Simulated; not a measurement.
The iridium ion Ir2+, 75 electrons, occupied as [Kr] 4d10 4f14 5s2 5p5.75 5d7 5f0.25 (fractional occupations, a model configuration).

Method: scalar-relativistic Kohn-Sham, BP86, spin-polarised, spherical densities, point nucleus; open shells are filled with parallel spins first (spin-orbit coupling, left out, can overturn this in heavy ions); computed with a radial shooting solver on a logarithmic mesh with Libxc functionals.

Energy parts (hartree):
| part | energy |
|---|---|
| total | -17828.0849 |
| kinetic | 19826.0676 |
| electron-nucleus | -44186.4518 |
| Hartree | 6879.9274 |
| exchange-correlation | -347.6280 |

Orbitals (lengths in bohr, moments of r in powers of bohr; r(90%) holds 90 % of the orbital's charge):
orbital	occ.	eigenvalue (hartree)	<r^4>	r(90%)
1s up	1	-2799.159	4.803e-07	0.0318
1s down	1	-2799.158	4.803e-07	0.0318
2s up	1	-490.2787	0.00007115	0.114
2s down	1	-490.2710	0.00007115	0.114
2p up	3	-425.9805	0.00005700	0.108
2p down	3	-425.9738	0.00005699	0.108
3s up	1	-115.2560	0.002589	0.279
3s down	1	-115.2528	0.002589	0.279
3p up	3	-96.45778	0.002822	0.286
3p down	3	-96.45420	0.002821	0.286
3d up	5	-75.77740	0.002173	0.269
3d down	5	-75.77162	0.002173	0.269
4s up	1	-25.18630	0.05913	0.607
4s down	1	-25.17808	0.05912	0.607
4p up	3	-19.02183	0.07901	0.654
4p down	3	-19.01402	0.07895	0.654
4d up	5	-11.45531	0.1120	0.715
4d down	5	-11.44618	0.1117	0.715
5s up	1	-4.37973	1.679	1.40
5s down	1	-4.31970	1.655	1.39
4f up	7	-3.04928	0.2663	0.870
4f down	7	-3.03494	0.2595	0.865
5p up	3	-2.78997	3.164	1.64
5p down	2.75	-2.71683	3.133	1.64
5d up	5	-1.01201	14.86	2.42
5d down	2	-0.93194	16.06	2.47
6s up	0	-0.86475	69.40	3.56
6s down	0	-0.81155	76.75	3.65
6p up	0	-0.56819	182.8	4.55
6p down	0	-0.53257	211.8	4.73
5f up	0.25	-0.19430	3128	9.35

The highest occupied level is 5f up at -5.287 eV. The configuration is held as typed, so some empty levels lie below it. Spin moment in Bohr magnetons: 3.5. The density falls to 0.001 e/bohr^3 at r = 3.60 bohr.

Cost: the calculation behind this took 0.37 s on one thread (processor not recorded).
